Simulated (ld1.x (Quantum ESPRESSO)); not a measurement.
dysprosium (Dy): RRKJ pseudisation with LDA (PZ), scalar-relativistic reference atom.

Input for ld1.x (Quantum ESPRESSO) 7.5:

```
&input
   title='Dy', zed=66., rel=1, dft='PZ', iswitch=3,
   config='[Xe] 4f9 5d1 6s0 6p0',
   nld=3, rlderiv=3.55, eminld=-7.0, emaxld=5.0, deld=0.02
 /
 &inputp
   pseudotype=2, tm=.false., rho0=0.001, lloc=-1, rcloc=1.55,
   nlcc=.true., rcore=0.65,
   file_pseudopw='Dy.UPF', file_wfcaegen='ae.wfc', file_wfcncgen='nc.wfc', file_beta='beta', file_chi='chi'
 /
3
5S  1  0   2.00   0.00  1.30  1.30  0.0
5P  2  1   6.00   0.00  1.85  1.85  0.0
5D  3  2   1.00   0.00  3.25  3.25  0.0
 &test
   configts(1)='5s2 5p6 5d1 6s0 6p0'
 /
```

Command:

```bash
ld1.x < Dy.in > Dy.out
```

Resulting log (shortened: banner, matrices, multipoles, cross overlaps and the repeated all-electron block are left out):

```
Program LD1 v.7.5
     --------------------------- All-electron run ----------------------------

     Dy
     scalar relativistic calculation

     atomic number is 66.00
     dft =PZ   lsd =0 sic =0 latt =0  beta=0.20 tr2=1.0E-14
     Exchange-correlation= PZ
                           (   1   1   0   0   0   0   0)
     mesh =1265 r(mesh) = 100.51885 a.u. xmin = -7.00 dx = 0.01250
     1 Ry =  13.60569312 eV, c = 137.03599908

     n l     nl                  e(Ry)          e(Ha)          e(eV)
     1 0     1S 1( 2.00)     -3942.0407     -1971.0204    -53634.1967
     2 0     2S 1( 2.00)      -657.8276      -328.9138     -8950.2008
     2 1     2P 1( 6.00)      -584.0856      -292.0428     -7946.8893
     3 0     3S 1( 2.00)      -147.6523       -73.8261     -2008.9117
     3 1     3P 1( 6.00)      -125.0171       -62.5086     -1700.9447
     4 0     4S 1( 2.00)       -30.4311       -15.2156      -414.0363
     4 1     4P 1( 6.00)       -22.9658       -11.4829      -312.4651
     3 2     3D 1(10.00)       -95.8507       -47.9253     -1304.1147
     5 0     5S 1( 2.00)        -4.9352        -2.4676       -67.1466
     5 1     5P 1( 6.00)        -3.1412        -1.5706       -42.7385
     4 2     4D 1(10.00)       -12.7968        -6.3984      -174.1098
     4 3     4F 1( 9.00)        -1.7320        -0.8660       -23.5648
     5 2     5D 1( 1.00)        -1.1334        -0.5667       -15.4210
     6 0     6S 1( 0.00)        -1.1480        -0.5740       -15.6194
     6 1     6P 1( 0.00)        -0.8029        -0.4015       -10.9242

     final scf error:  6.5E-15 reached in  27 iterations

     Etot =  -24296.937960 Ry,  -12148.468980 Ha, -330576.681712 eV

     Ekin =   26209.668183 Ry,   13104.834092 Ha,  356600.702156 eV
     Encl =  -59380.954817 Ry,  -29690.477409 Ha, -807919.048592 eV
     Eh   =    9383.113495 Ry,    4691.556747 Ha,  127663.762746 eV
     Exc  =    -508.764821 Ry,    -254.382410 Ha,   -6922.098021 eV

     normalization and overlap integrals

     s(1S/1S) =  1.000000  <r> =   0.0211  <r2> =    0.0006  r(max) =   0.0134
     s(2S/2S) =  1.000000  <r> =   0.0898  <r2> =    0.0095  r(max) =   0.0760
     s(2P/2P) =  1.000000  <r> =   0.0795  <r2> =    0.0077  r(max) =   0.0614
     s(3S/3S) =  1.000000  <r> =   0.2348  <r2> =    0.0630  r(max) =   0.2145
     s(3P/3P) =  1.000000  <r> =   0.2336  <r2> =    0.0632  r(max) =   0.2118
     s(4S/4S) =  1.000000  <r> =   0.5297  <r2> =    0.3168  r(max) =   0.4955
     s(4P/4P) =  1.000000  <r> =   0.5611  <r2> =    0.3582  r(max) =   0.5145
     s(3D/3D) =  1.000000  <r> =   0.2122  <r2> =    0.0529  r(max) =   0.1734
     s(5S/5S) =  1.000000  <r> =   1.2800  <r2> =    1.8437  r(max) =   1.1449
     s(5P/5P) =  1.000000  <r> =   1.5005  <r2> =    2.5560  r(max) =   1.2974
     s(4D/4D) =  1.000000  <r> =   0.6079  <r2> =    0.4289  r(max) =   0.5341
     s(4F/4F) =  1.000000  <r> =   0.8131  <r2> =    0.8670  r(max) =   0.5341
     s(5D/5D) =  1.000000  <r> =   2.3182  <r2> =    6.2811  r(max) =   1.8411
     s(6S/6S) =  1.000000  <r> =   3.2682  <r2> =   11.9380  r(max) =   2.9237
     s(6P/6P) =  1.000000  <r> =   4.0201  <r2> =   18.1017  r(max) =   3.6159

     ------------------------ End of All-electron run ------------------------

     --------------------- Generating NC pseudopotential ---------------------

      Generating local potential from pseudized AE potential:
      Matching radius rcloc =   1.5500

      Local pseudo, rcloc= 1.545 Estimated cut-off energy=    10.07 Ry

      Computing core charge for nlcc:

       r > 0.65 : true rho core
       r < 0.65 : rho core = a sin(br)/r    a=  97.87  b=   3.74

      Integrated core pseudo-charge :  28.66

      Wfc   5S  rcut= 1.297  Estimated cut-off energy=       28.07 Ry
      Using 4 Bessel functions for this wfc, rho(0) = 0.001
      This function has    0 nodes for 0 < r <    1.297

      Wfc   5P  rcut= 1.841  Estimated cut-off energy=       53.13 Ry
      This function has    0 nodes for 0 < r <    1.841

      Wfc   5D  rcut= 3.272  Estimated cut-off energy=       22.13 Ry
      This function has    0 nodes for 0 < r <    3.272

     ------------------- End of pseudopotential generation -------------------

     Computing logarithmic derivative in   3.54882
     Computing logarithmic derivative in   3.54882
     Computing the partial wave expansion
     R is outside the sphere for l=    0 j= 0.00
     R is outside the sphere for l=    1 j= 0.00
     R is outside the sphere for l=    2 j= 0.00

     ---------------------- Testing the pseudopotential ----------------------

     Dy
     scalar relativistic calculation

     atomic number is 66.00   valence charge is 11.00
     dft =PZ   lsd =0 sic =0 latt =0  beta=0.20 tr2=1.0E-14
     mesh =1265 r(mesh) = 100.51885 xmin = -7.00 dx = 0.01250

     n l     nl             e AE (Ry)        e PS (Ry)    De AE-PS (Ry)
     1 0     5S   1( 2.00)       -4.93519       -4.93519        0.00001
     2 1     5P   1( 6.00)       -3.14122       -3.14123        0.00000
     3 2     5D   1( 1.00)       -1.13342       -1.13343        0.00000
     2 0     6S   1( 0.00)       -1.14800       -1.15419        0.00618  !
     3 1     6P   1( 0.00)       -0.80291       -0.80677        0.00385

     eps = 2.5E-15  iter =  3

     Etot =  -24296.937960 Ry,  -12148.468980 Ha, -330576.681712 eV
     Etotps =  -167.033277 Ry,     -83.516638 Ha,   -2272.603504 eV

     Ekin =      21.676535 Ry,      10.838267 Ha,     294.924282 eV
     Encl =    -142.544876 Ry,     -71.272438 Ha,   -1939.421844 eV
     Ehrt =      47.304192 Ry,      23.652096 Ha,     643.606318 eV
     Ecxc =    -104.405393 Ry,     -52.202696 Ha,   -1420.507733 eV
     (Ecc =     -91.429290 Ry,     -45.714645 Ha,   -1243.958863 eV)
     Epseu=      10.936266 Ry,       5.468133 Ha,     148.795474 eV

     ---------------------- End of pseudopotential test ----------------------
```

Generation and configuration tests took about 3.2 s on one core of a shared server CPU.
